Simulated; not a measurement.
`B[SiH](Cl)Br` + `CC(O)F` → `BOC(C)F` + `Cl[SiH2]Br`  (cleavage of the B–Si bond)

Gas-phase electronic energies from the program, PBE0-D4/def2-TZVP geometries. CBS: MP2 limit from def2 TZ/QZ plus the TZ coupled-cluster correction, frozen cores. DFT in def2-TZVPP. B3LYP here is the variant with VWN-RPA as its local correlation; programs differ in this. For Br outer-core shells are correlated without core-valence functions, which leaves a few kJ/mol of doubt a bond. Scalar relativity is left out up to krypton. Each species was taken in one conformer, which may not be the lowest. Close contacts that the SMILES don't draw, and that count in the energies: Br···B 2.50 Å in `B[SiH](Cl)Br`.

```tsv
level	ΔE (kcal/mol)	difference from CCSD(T)/CBS
r2SCAN-D4	-34.9	2.6
B3LYP-D4	-37.8	-0.3
ωB97M-V	-37.6	-0.1
B2PLYP	-39.1	-1.6
B3LYP	-38.7	-1.2
MP2/def2-TZVPP	-38.3	-0.8
SCS-MP2/def2-TZVPP	-40.0	-2.5
SCS-MP2/def2-QZVPP	-40.1	-2.6
HF/CBS(def2)	-47.3	-9.8
CCSD/CBS(def2)	-38.8	-1.3
CCSD(T)/CBS	-37.5	0
```

Largest T1 diagnostic among the species: 0.013.

From PBE to PBE0 (25 % exact exchange), in def2-TZVPP and without D4, ΔE moves by −2.3 kcal/mol. The D4 term adds +0.9 kcal/mol with B3LYP and +0.4 kcal/mol with PBE0; it sums over pairs of atoms, weighted by their polarisabilities, and B3LYP, whose exchange is more repulsive, gets the larger term.

CCSD(T)/CBS has its own doubt, a few kJ/mol and more with outer-core shells, so smaller differences from it don't rank the levels.

Wall times of runs on species here (5 to 11 atoms): PBE0-D4/def2-TZVPP single point (4 runs), 1.6 to 10 s each on 2 to 4 threads; PBE0-D4/def2-TZVP vibrational analysis (3 runs), 38 s to 3.9 min each on 2 threads. They ran on Arm Neoverse V2 or Intel Xeon at 2.5 GHz (where recorded). Some hosts were shared with other jobs. The program was a development build.
